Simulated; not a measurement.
Reaction (formal exchange of groups at the Si–C bond): `N=C(O)[SiH2][SeH]` + `N=CO` → `N=C[SiH2][SeH]` + `N=C(O)O`

Program: an electronic-structure code. Geometries: PBE0-D4/def2-TZVP. ΔE: electronic, gas phase. CCSD(T)/CBS adds triple-zeta CCSD(T) − MP2 to the extrapolated MP2 energy (def2 sets, frozen cores). This one scheme is used for every species. DFT in def2-TZVPP. B3LYP here is the variant with VWN-RPA as its local correlation; programs differ in this. For Se outer-core shells are correlated without core-valence functions, which leaves a few kJ/mol of doubt a bond. Scalar relativity is left out up to krypton. Each species was taken in one conformer, which may not be the lowest.

**Question.** Is it downhill or uphill in electronic energy at CCSD(T)/CBS, and by how much? (Estimate.)

**Answer.** The calculation gave: Uphill: ΔE = +3.1 kcal/mol.

**Question.** What do these levels give: PBE-D4, PBE0-D4, B3LYP-D4, ωB97X-V, ωB97M-V, B2PLYP, PBE, PBE0, B3LYP, CCSD/def2-TZVPP, SCS-MP2/def2-QZVPP, HF/CBS(def2)? (An estimate is asked.)

**Answer.** The program gave: PBE-D4 4.9, PBE0-D4 3.2, B3LYP-D4 4.1, ωB97X-V 3.0, ωB97M-V 3.0, B2PLYP 3.7, PBE 4.6, PBE0 2.9, B3LYP 3.7, CCSD/def2-TZVPP 2.3, SCS-MP2/def2-QZVPP 3.2, HF/CBS(def2) 0.2 kcal/mol.

Largest T1 diagnostic among the species: 0.014.

From PBE to PBE0 (25 % exact exchange), in def2-TZVPP and without D4, ΔE moves by −1.6 kcal/mol. In def2-TZVPP, CCSD(T) changes the Hartree–Fock value by +2.8 kcal/mol (the triples alone add +0.7 kcal/mol) and MP2 changes it by +3.4 kcal/mol.

Wall-clock times of runs on species here (6 to 10 atoms): PBE-D4/def2-TZVPP single point (4 runs), 0.9 to 3.3 s each on 2 to 4 threads; B97M-V/def2-TZVPP single point (2 runs), 3.3 to 4.3 s each on 2 threads; PBE0-D4/def2-TZVP relaxation (4 runs), 8 to 83 s each on 2 to 4 threads; CCSD(T)/def2-QZVPP single point, 9.2 min on 2 threads. They ran on Arm Neoverse V1 or Arm Neoverse V2. The hosts were shared, so the times are rough. The program was a development build.
